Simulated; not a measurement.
Ideal-gas functions of `[BH]1O[CH2][AlH]1` at 400 K and 1 bar, from a frequency run at PBE0-D4/def2-TZVP.

Molar mass 69.84 g/mol, point group Cs (symmetry number 1), electronic degeneracy 1, moments of inertia 44.307, 82.037, 123.211 u Å². Harmonic wavenumbers (cm⁻¹, unscaled): 199, 382, 438, 513, 619, 627, 677, 750, 881, 1055, 1162, 1197, 1319, 1467, 1889, 2619, 3058, 3108.

Use S(trans) = R[1.5 ln M + 2.5 ln T − 1.1517]; rotational temperatures θ = 24.2544 K / I; S(rot) = R[ln(√π/σ · √(T³/θAθBθC)) + 1.5]; for each mode x = 1.438777 ν̃/T, S = R[x/(eˣ − 1) − ln(1 − e⁻ˣ)] and H = RT x/(eˣ − 1); 1 cm⁻¹ = 0.0119627 kJ/mol; R = 8.31446 J/(mol·K).

Task: By hand: the entropy, in J/(mol·K).

Result: Translation 167.9. Rotation: θ = 0.5474, 0.2957, 0.1969 K, giving 106.3. Vibration, mode by mode: 11.27, 6.30, 5.34, 4.31, 3.19, 3.12, 2.71, 2.20, 1.51, 0.91, 0.67, 0.60, 0.42, 0.27, 0.07, 0.01, 0.00, 0.00, in all 42.9. Electronic 0.0. Sum 317.1 J/(mol·K).

Task: By hand: H − E and G − E in kJ/mol, counted from the electronic energy.

Result: Zero-point energy ½ × 21960 × 0.0119627 = 131.4; thermal vibration 11.0; translation, rotation and pV give 4 RT = 13.3. H − E = 155.7 kJ/mol, and G − E = 155.7 − 400 × 317.1/1000 = 28.9 kJ/mol.

Vibration gives 14 % of the entropy.

Wall times of runs on this molecule (8 atoms): PBE0-D4/def2-TZVP relaxation, 12 s; PBE0-D4/def2-TZVP vibrational analysis, 62 s. They ran on 4 threads (processor not recorded). The program was a development build.
